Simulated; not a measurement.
All-electron atom: Th II in [Rn] 6d1 7s2.

Calculated with a radial shooting solver on a logarithmic mesh with Libxc functionals: scalar-relativistic Kohn-Sham, PBEsol, spin-polarised, spherical densities, point nucleus; open shells are filled with parallel spins first (spin-orbit coupling, left out, can overturn this in heavy ions); hard spherical wall at 7 bohr.

Energy parts (eV):
part                       energy
total                  -719490.89
kinetic                 839613.02
electron-nucleus      -1815006.38
Hartree                 268058.26
exchange-correlation    -12155.79

Orbitals (lengths in bohr, moments of r in powers of bohr; r(90%) holds 90 % of the orbital's charge):
| orbital | occ. | eigenvalue (eV) | r(90%) | <r^2> | <1/r> |
|---|---|---|---|---|---|
| 1s up | 1 | -110034.9 | 0.0260 | 0.0002780 | 118.3 |
| 1s down | 1 | -110034.9 | 0.0260 | 0.0002780 | 118.3 |
| 2s up | 1 | -20410.02 | 0.0924 | 0.004168 | 27.84 |
| 2s down | 1 | -20410.01 | 0.0924 | 0.004168 | 27.84 |
| 2p up | 3 | -17074.38 | 0.0897 | 0.003690 | 23.48 |
| 2p down | 3 | -17074.37 | 0.0897 | 0.003690 | 23.48 |
| 3s up | 1 | -5120.412 | 0.224 | 0.02671 | 10.28 |
| 3s down | 1 | -5120.405 | 0.224 | 0.02671 | 10.28 |
| 3p up | 3 | -4189.634 | 0.234 | 0.02844 | 9.042 |
| 3p down | 3 | -4189.626 | 0.234 | 0.02844 | 9.042 |
| 3d up | 5 | -3356.807 | 0.220 | 0.02364 | 8.412 |
| 3d down | 5 | -3356.795 | 0.220 | 0.02364 | 8.412 |
| 4s up | 1 | -1292.204 | 0.474 | 0.1241 | 4.474 |
| 4s down | 1 | -1292.190 | 0.474 | 0.1241 | 4.474 |
| 4p up | 3 | -988.0243 | 0.515 | 0.1443 | 3.952 |
| 4p down | 3 | -988.0109 | 0.515 | 0.1443 | 3.952 |
| 4d up | 5 | -673.3453 | 0.549 | 0.1582 | 3.569 |
| 4d down | 5 | -673.3293 | 0.549 | 0.1582 | 3.569 |
| 4f up | 7 | -336.3513 | 0.576 | 0.1610 | 3.221 |
| 4f down | 7 | -336.3340 | 0.576 | 0.1610 | 3.221 |
| 5s up | 1 | -290.1548 | 0.984 | 0.5428 | 1.997 |
| 5s down | 1 | -290.1062 | 0.984 | 0.5429 | 1.997 |
| 5p up | 3 | -197.4073 | 1.12 | 0.6911 | 1.725 |
| 5p down | 3 | -197.3623 | 1.12 | 0.6911 | 1.725 |
| 5d up | 5 | -97.7852 | 1.35 | 0.9800 | 1.420 |
| 5d down | 5 | -97.7426 | 1.35 | 0.9795 | 1.421 |
| 6s up | 1 | -52.9010 | 2.17 | 2.619 | 0.8581 |
| 6s down | 1 | -52.6893 | 2.16 | 2.604 | 0.8608 |
| 6p up | 3 | -30.2451 | 2.68 | 3.918 | 0.6910 |
| 6p down | 3 | -29.8579 | 2.67 | 3.886 | 0.6946 |
| 6d up | 1 | -9.2988 | 4.13 | 8.770 | 0.4522 |
| 6d down | 0 | -8.7468 | 4.16 | 8.854 | 0.4514 |
| 7s up | 1 | -9.7467 | 4.86 | 13.42 | 0.3564 |
| 7s down | 1 | -9.2820 | 4.89 | 13.59 | 0.3528 |
| 7p up | 0 | -4.6048 | 5.39 | 17.34 | 0.3115 |
| 7p down | 0 | -4.2695 | 5.41 | 17.52 | 0.3084 |
| 7d up | 0 | 3.0859 | 5.82 | 20.20 | 0.3211 |
| 7d down | 0 | 3.3515 | 5.83 | 20.21 | 0.3224 |

The highest occupied level is 7s down at -9.282 eV. Summed over all electrons, <r^2> = 84.89 bohr^2, which gives a Langevin (diamagnetic) susceptibility term of -67.2 x 10^-6 cm^3/mol.

Run time: the calculation behind this took 0.41 s of wall time on one thread of Intel Xeon Platinum 8488C. The host was shared with other jobs.
